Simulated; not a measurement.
Reactions of C$_{3}$H$_{7}$GaO (`[CH3][Ga]([CH3])[CH]=O`).

Calculated with an electronic-structure code (gas phase, PBE0-D4/def2-TZVP geometries, no zero-point term in ΔE). CCSD(T)/CBS adds triple-zeta CCSD(T) − MP2 to the extrapolated MP2 energy (def2 sets, frozen cores). This one scheme is used for every species. DFT in def2-TZVPP. For Ga, Ge outer-core shells are correlated without core-valence functions, which leaves a few kJ/mol of doubt a bond. Scalar relativity is left out up to krypton. Each species was taken in one conformer, which may not be the lowest.

```csv
reaction,ωB97M-V (kcal/mol),ωB97X-V (kcal/mol),CCSD(T)/CBS(def2) (kcal/mol)
`[CH3][Ga]([CH3])[CH]=O` + `BF` → `O=CBF` + `[CH3][GaH][CH3]`,-2.6,-2.5,-1.7
`[CH3][Ga]([CH3])[CH]=O` + H–F → `[CH3][Ga]([CH3])[F]` + `C=O`,-32.3,-33.2,-30.7
`[CH3][Ga]([CH3])[CH]=O` + `BNC` → `BNCC` + `[CH3][GaH][CH]=O`,6.4,6.0,7.4
`[CH3][Ga]([CH3])[CH]=O` + `O[SiH2]N[SiH2]Cl` → `CO[SiH2]N[SiH2]Cl` + `[CH3][GaH][CH]=O`,20.5,19.3,22.4
`[CH3][Ga]([CH3])[CH]=O` + `C[C](=N)[GeH3]` → `C/[C]([GeH3])=[N]\[Ga]([CH3])[CH3]` + `C=O`,-12.1,-12.2,-13.7
`[CH3][Ga]([CH3])[CH]=O` + `[NH2][AlH2]` → `[NH2][AlH][CH]=O` + `[CH3][GaH][CH3]`,-0.9,-0.4,-0.1
`[CH3][Ga]([CH3])[CH]=O` + `Cl[SiH]1CC1` → `C[Si]1(Cl)CC1` + `[CH3][GaH][CH]=O`,-4.4,-4.2,-2.9
`[CH3][Ga]([CH3])[CH]=O` + `COCO` → `[CH3][Ga]([CH3])[OH]` + `COCC=O`,-31.8,-31.9,-32.8
`[CH3][Ga]([CH3])[CH]=O` + `N#CBF` → `[CH3][Ga]([CH3])[C]#N` + `O=CBF`,-8.4,-8.8,-8.5
`[CH3][Ga]([CH3])[CH]=O` + `[CH3][AlH][SH]` → `[CH3][AlH][S]C` + `[CH3][GaH][CH]=O`,13.6,13.2,14.6
```

Largest T1 diagnostic: 0.015, for `C=O`.

Wall times of runs on species here (2 to 19 atoms): PBE0-D4/def2-TZVPP single point (25 runs), 0.15 to 7 s each on 2 to 4 threads, plus one NVIDIA H100 GPU for 2 of the runs; PBE0-D4/def2-TZVP vibrational analysis (18 runs), 1.2 s to 4.1 min each on 2 to 4 threads, plus one NVIDIA H100 GPU for one of the runs. They ran on various AMD EPYC, Arm Neoverse and Intel Xeon processors (where recorded). Some hosts and some GPUs were shared, so the times are rough. The program was a development build.
